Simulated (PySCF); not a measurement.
Species: Ga(NMe3)2H3, C6H21GaN2.
SMILES: `[H][Ga]([H])([H])(<-[N](C)(C)C)<-[N](C)(C)C`

The closed-shell ground state was solved at several levels (PySCF, density fitting, gas phase). Isolated species at its PBE0-D3(BJ)/def2-SVP geometry, gas phase. The calculation is non-relativistic and has no spin–orbit coupling, an omission that weighs most on gallium.

| level | basis functions | total energy (Eh) | HOMO (eV) | LUMO (eV) | gap (eV) | dipole (D) |
| --- | --- | --- | --- | --- | --- | --- |
| B3LYP/def2-SVPD | 366 | -2275.1926 | -6.39 | 0.07 | 6.46 | 0.02 |
| B3LYP/pcSseg-1 (pcSseg-2 on Ga) | 304 | -2275.6821 | -6.36 | 0.96 | 7.32 | 0.02 |
| PBE0/pcSseg-1 (pcSseg-2 on Ga) | 304 | -2274.9238 | -6.56 | 1.27 | 7.83 | 0.02 |

(1) What might PBE/pcSseg-1 (pcSseg-2 on Ga) (304 basis functions) give for the same quantities?

(2) Over all these levels, which gives the widest orbital gap and which the narrowest?

(3) In the pcSseg-1 (pcSseg-2 on Ga) basis, how does the gap go with the fixed share of exact exchange?

(4) How far do the dipole and the HOMO energy spread over the levels?

Answers

(1) Total energy -2274.8313 Eh, HOMO -5.28 eV, LUMO 0.43 eV, gap 5.71 eV, dipole 0.02 D.

(2) PBE0/pcSseg-1 (pcSseg-2 on Ga) (global hybrid, 25 % exact exchange) has the widest, 7.83 eV, and PBE/pcSseg-1 (pcSseg-2 on Ga) (GGA) the narrowest, 5.71 eV. The two share the basis. From the narrowest to the widest the HOMO moves by -1.28 eV and the LUMO by +0.84 eV.

(3) PBE (0 %) 5.71 eV; B3LYP (20 %) 7.32 eV; PBE0 (25 %) 7.83 eV. Each rise in the share widens the gap here.

(4) The dipole runs from 0.02 to 0.02 D (mean 0.02 D) and the HOMO from -6.56 to -5.28 eV.

Wall-clock times with 30 atoms in the input: B3LYP/pcSseg-1 Ga:pcSseg-2 NMR shielding, 48 s; PBE0/pcSseg-1 Ga:pcSseg-2 NMR shielding, 56 s; PBE/pcSseg-1 Ga:pcSseg-2 NMR shielding, 57 s; TDDFT B3LYP/def2-SVPD, 1.7 min. They ran on 2 threads of Intel Xeon 6975P-C. Each time covers all that its run computed. The hosts were shared with other jobs, which can slow a run.
